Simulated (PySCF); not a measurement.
Ranking problems on computed properties.

All species are isolated and taken at one optimised geometry, non-relativistic unless stated. Electronic properties by PySCF.

Dipoles, sizes and rotational constants follow the conformer. The torsions of the flexible species, by atom-mapped SMILES:
- `[OH:1][c:2]1[cH:3][cH:4][cH:5][n:6][cH:7]1`: H–O1–C2–C3 180°
- `[CH:1]#[C:2][c:3]1[cH:4][cH:5][cH:6][c:7]([CH2:8][CH3:9])[cH:10]1`: C6–C7–C8–C9 89°
- `[CH3:1][CH2:2][C:3]([CH3:4])([CH3:5])[CH2:6][CH3:7]`: C1–C2–C3–C4 64°, C2–C3–C6–C7 -57°
- `[CH:1]#[C:2][C:3]#[C:4][C@@H:5]1[CH2:6][O:7][Si@@H:8]1[PH2:9]`: H–P9–Si8–O7 -166°, H–P9–Si8–O7 101°
- `[CH2:1]=[CH:2][c:3]1[cH:4][cH:5][c:6]2[c:7]([cH:8]1)[CH2:9][CH2:10]2`: C1–C2–C3–C4 176°
- `[CH3:1][CH2:2][CH:3]([CH2:4][CH3:5])[CH2:6][CH3:7]`: C1–C2–C3–C4 64°, C2–C3–C4–C5 158°, C2–C3–C6–C7 -60°
- `[CH3:1][CH2:2][CH2:3][C@@H:4]([CH3:5])[O:6][CH:7]([CH3:8])[CH3:9]`: C1–C2–C3–C4 180°, C2–C3–C4–C5 174°, C3–C4–O6–C7 152°, C4–O6–C7–C8 -85°
- `[CH3:1][CH2:2][Si@@H:3]([S:4][SiH3:5])[C:6]([F:7])([F:8])[F:9]`: C1–C2–Si3–S4 169°, C2–Si3–S4–Si5 150°, C2–Si3–C6–F7 56°

The conformers of `COC1=C(C)C[P@@](C)(=S)C1` aren't listed.

(1) Rank by dipole moment, lowest first (PBE0/pcSseg-1 at GFN2-xTB geometries).
A. `C#CC1=CC(CC)=CC=C1`
B. `OC1=CC=CN=C1`
C. `C#CC#C[C@@H]1CO[Si@@H]1P`
D. `C=CC1=CC2=C(C=C1)CC2`
E. `CCC(C)(C)CC`

(2) Give the two extremes of that set in atomic units.

(3) Rank by smallest rotational constant, highest first (GFN2-xTB).
A. `CCC(C)(C)CC`
B. `CCC(CC)CC`
C. `C#CC#C[C@@H]1CO[Si@@H]1P`
D. `C#Cc1cccc(CC)c1`
E. `c1(cnccc1)O`

(4) Rank by HOMO energy, lowest first (PBE0/pcSseg-1 at GFN2-xTB geometries).
A. `OC1=CC=CN=C1`
B. `C=CC1=CC2=C(C=C1)CC2`
C. `CCC[C@@H](C)OC(C)C`
D. `C(CC)(C)(C)CC`
E. `[Si@@H](S[SiH3])(CC)C(F)(F)F`
F. `C#Cc1cccc(CC)c1`

(5) Rank by HOMO–LUMO gap, lowest first (PBE0/pcSseg-1 at GFN2-xTB geometries).
A. `CCC(C)(C)CC`
B. `C#CC#C[C@@H]1CO[Si@@H]1P`
C. `S([Si@H](CC)C(F)(F)F)[SiH3]`
D. `COC1=C(C)C[P@@](C)(=S)C1`
E. `C#Cc1cccc(CC)c1`
F. `C=Cc1ccc2c(c1)CC2`
G. `C[C@H](CCC)OC(C)C`

## Answers

(1) E (0.05 D), D (0.82 D), A (1.04 D), B (1.30 D), C (1.95 D).

(2) `CCC(C)(C)CC`: 0.02 au; `C#CC#C[C@@H]1CO[Si@@H]1P`: 0.77 au.

(3) E (1.859 GHz), A (1.730 GHz), B (1.307 GHz), D (0.690 GHz), C (0.543 GHz).

(4) D (-8.54 eV), E (-7.55 eV), C (-7.11 eV), A (-6.99 eV), F (-6.81 eV), B (-6.34 eV).

(5) F (5.39 eV), E (5.87 eV), B (6.06 eV), D (6.77 eV), C (7.17 eV), G (8.56 eV), A (9.91 eV).

Run times: 9 timed runs behind this (PBE0/pcSseg-1 NMR shielding; inputs of 12 to 27 atoms) took 16 s to 2.9 min of wall time each (median 38 s), on one thread of Arm Neoverse V1 or Arm Neoverse V2 (where recorded). Some hosts were shared, so the times are rough.
